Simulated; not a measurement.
Someone proposes this structure and relaxes it. [SiH2Cl2]+ (intended: bonds Si1–Cl2, Si1–Cl3, Si1–H4, Si1–H5), positions of Si1 and Cl3 exchanged.

```xyz
5

Si    -1.6077     1.0691    -0.0789
Cl     1.6743     0.9648    -0.0021
Cl    -0.0046    -0.1393     0.0055
H     -0.0577    -0.8983     1.2453
H     -0.0043    -0.9963    -1.1699
```
Charge +1, spin multiplicity 2.

Level of theory: r2SCAN0/def2-TZVP, unrestricted as run.

After 57 energy evaluations the energy has fallen by 192.3 kcal/mol and it ends as a complex of ClHSi + ClH (closest contact Cl2···H4 1.8 Å, total charge +1). Against the start: No longer counted as bonds: Cl2–Cl3 (2.01 → 3.21 Å), Cl3–H5 (1.45 → 3.64 Å). Newly counted as bonds: Cl2–H5 (2.83 → 1.28 Å). The end point (Cs): minimum.

Final geometry:
```xyz
5

Si    -2.5397     1.1771     0.4895
Cl     1.6526     0.4240    -0.2009
Cl    -1.3393    -0.6864     0.1569
H     -0.0202    -0.2251    -0.0045
H      2.2466    -0.6896    -0.4411
```

Another start of this set ends 33.7 kcal/mol lower at this level (the intended structure, bonds Si1–Cl2, Si1–Cl3, Si1–H4, Si1–H5; C1). At the end point <S²> = 0.76. Which piece holds the charge and spin is not read from the run. Bonds are judged by distance (1.2 times the sum of covalent radii, 1.32 for bridging hydrogen, 1.5 where pieces are held stiffly; atoms across a flat four-ring of two O, N, S or halogen bridges, and doubly bridged s-block atoms, are not joined).

The first relaxation and Hessian took about 25 core-minutes (a rough figure).
